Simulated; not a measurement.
Cost and result up the ladder for cis-Mn(NH3)2(malonaldehydate)2 (C₆H₁₂MnN₂O₄) (25 atoms). Total charge 0; sextet. Geometry: PBE-D4/def2-SVP.

```xyz
25

C    -2.5074    0.1298   -1.1645
C    -2.9705   -1.0970   -0.6371
C    -2.1387   -2.0950   -0.0838
C     1.6572    2.4766    0.3062
C     0.8947    2.7321    1.4668
C     0.0648    1.7819    2.1044
Mn    0.3331   -0.2670   -0.1358
N     1.2363   -0.6326   -2.2116
N     1.7017   -1.6757    1.0430
O    -1.3085    0.5434   -1.2252
O    -0.8753   -2.0649    0.0437
O     1.7224    1.3925   -0.3528
O    -0.1395    0.5773    1.7597
H     1.9123    0.1441   -2.2606
H     0.4747   -0.4079   -2.8666
H     1.6953   -1.4860   -2.5530
H     2.6557   -1.9606    0.7893
H     1.1093   -2.5187    1.0826
H     1.7383   -1.2904    1.9967
H    -3.2958    0.8141   -1.5780
H    -4.0533   -1.2897   -0.6628
H    -2.6604   -3.0188    0.2835
H     2.2743    3.3346   -0.0730
H     0.9521    3.7392    1.9057
H    -0.4728    2.1390    3.0232
```

The program on 2 threads of AMD EPYC 7R13 on a shared host and a share (18 GiB) of an NVIDIA H100 80GB HBM3. Times are rough, and most runs start from the orbitals of an earlier one. ωB97X-V/def2-TZVP serves as the yardstick here, not as an exact answer. Differences are given only for rows in sets of like size (and for xTB, whose basis is part of the method), since another set adds its own error. Binding counts from free atoms at the same level (C triplet, Mn sextet, N quartet, O triplet, H doublet; other spins of the atoms weren't run), without zero-point energy or a counterpoise term.

Correlated methods freeze 17 core orbitals; core or outer-core shells of Mn are correlated, in sets that lack core-valence functions. Single mean-field runs in def2-TZVP are fitted with def2-universal-jkfit. No other spin state of charge 0 was run. Another isomer (sextet) lies 0.03 eV lower at PBE0-D4/def2-TZVP; other spin states weren't run for this one.

Correlated methods converge slowly with the basis.

```tsv
level	functions	wall time	binding energy per atom (eV)	difference from ωB97X-V/def2-TZVP (eV)
PBE-D4/def2-SVP	259	7 s	4.56	–
PBE0-D4/def2-SVP	259	8.5 s	4.41	–
MP2/def2-TZVP	489	9 s	4.25	-0.07
PBE-D4/def2-TZVP (with forces)	489	9.5 s	4.48	0.16
r2SCAN-D4/def2-TZVP	489	9.5 s	4.35	0.03
PBE0-D4/def2-TZVP	489	11 s	4.34	0.02
ωB97X-V/def2-TZVP	489	13 s	4.32	0.00
```
